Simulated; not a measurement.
The neptunium ion Np8+, configuration [Hg] 5f1 6p4 (the NIST ground configuration).

All-electron calculation, Dirac Kohn-Sham, BLYP, spin-unpolarised, spherical densities, finite nucleus; open shells fill j = l - 1/2 first; Fermi nuclear charge, rms radius 5.7436 fm. Program: a radial shooting solver on a logarithmic mesh with Libxc functionals.

Energy parts (eV):
total: -784976.69
kinetic: 965682.56
electron-nucleus: -2020316.36
Hartree: 282866.40
exchange-correlation: -13209.29

Orbitals (lengths in bohr, moments of r in powers of bohr; <r^-3> diverges for s and p1/2; r(90%) holds 90 % of the orbital's charge):
1s1/2: occ. 2; eigenvalue (eV) -118854.2; <1/r> 124.8; <r^4> 1.853e-07; r(90%) 0.0249
2s1/2: occ. 2; eigenvalue (eV) -22381.23; <1/r> 31.65; <r^4> 0.00002500; r(90%) 0.0881
2p1/2: occ. 2; eigenvalue (eV) -21618.00; <1/r> 31.64; <r^4> 0.00001422; r(90%) 0.0762
2p3/2: occ. 4; eigenvalue (eV) -17578.57; <1/r> 23.08; <r^-3> 36760; <r^4> 0.00002734; r(90%) 0.0899
3s1/2: occ. 2; eigenvalue (eV) -5753.460; <1/r> 11.51; <r^4> 0.0008884; r(90%) 0.214
3p1/2: occ. 2; eigenvalue (eV) -5400.732; <1/r> 11.42; <r^4> 0.0007505; r(90%) 0.206
3p3/2: occ. 4; eigenvalue (eV) -4467.413; <1/r> 9.159; <r^-3> 9160; <r^4> 0.001208; r(90%) 0.232
3d3/2: occ. 4; eigenvalue (eV) -3901.678; <1/r> 9.062; <r^-3> 1632; <r^4> 0.0007625; r(90%) 0.207
3d5/2: occ. 6; eigenvalue (eV) -3713.385; <1/r> 8.610; <r^-3> 1248; <r^4> 0.0008733; r(90%) 0.214
4s1/2: occ. 2; eigenvalue (eV) -1557.523; <1/r> 4.936; <r^4> 0.01792; r(90%) 0.451
4p1/2: occ. 2; eigenvalue (eV) -1397.021; <1/r> 4.829; <r^4> 0.01817; r(90%) 0.453
4p3/2: occ. 4; eigenvalue (eV) -1152.171; <1/r> 4.050; <r^-3> 2432; <r^4> 0.02797; r(90%) 0.504
4d3/2: occ. 4; eigenvalue (eV) -894.7295; <1/r> 3.872; <r^-3> 407.5; <r^4> 0.02916; r(90%) 0.512
4d5/2: occ. 6; eigenvalue (eV) -849.8170; <1/r> 3.713; <r^-3> 303.1; <r^4> 0.03283; r(90%) 0.527
4f5/2: occ. 6; eigenvalue (eV) -511.4134; <1/r> 3.452; <r^-3> 75.36; <r^4> 0.03426; r(90%) 0.533
4f7/2: occ. 8; eigenvalue (eV) -499.5852; <1/r> 3.392; <r^-3> 70.43; <r^4> 0.03628; r(90%) 0.541
5s1/2: occ. 2; eigenvalue (eV) -432.1301; <1/r> 2.206; <r^4> 0.3145; r(90%) 0.919
5p1/2: occ. 2; eigenvalue (eV) -368.8603; <1/r> 2.097; <r^4> 0.3730; r(90%) 0.961
5p3/2: occ. 4; eigenvalue (eV) -309.3213; <1/r> 1.812; <r^-3> 591.3; <r^4> 0.5708; r(90%) 1.07
5d3/2: occ. 4; eigenvalue (eV) -215.4623; <1/r> 1.602; <r^-3> 83.85; <r^4> 0.9063; r(90%) 1.20
5d5/2: occ. 6; eigenvalue (eV) -206.3603; <1/r> 1.545; <r^-3> 61.80; <r^4> 1.020; r(90%) 1.24
5f5/2: occ. 1; eigenvalue (eV) -104.4370; <1/r> 1.147; <r^-3> 9.231; <r^4> 3.469; r(90%) 1.70
5f7/2: occ. 0; eigenvalue (eV) -103.0385; <1/r> 1.129; <r^-3> 8.583; <r^4> 3.660; r(90%) 1.72
6s1/2: occ. 2; eigenvalue (eV) -146.1443; <1/r> 1.007; <r^4> 5.441; r(90%) 1.87
6p1/2: occ. 2; eigenvalue (eV) -125.0654; <1/r> 0.9273; <r^4> 7.390; r(90%) 2.02
6p3/2: occ. 2; eigenvalue (eV) -111.5414; <1/r> 0.8237; <r^-3> 135.8; <r^4> 10.84; r(90%) 2.23

The highest occupied level is 5f5/2 at -104.44 eV. Summed over all electrons, <r^2> = 33.15 bohr^2, which gives a Langevin (diamagnetic) susceptibility term of -26.3 x 10^-6 cm^3/mol.

Time and hardware: the run behind this took 0.2 s on one thread (processor not recorded).
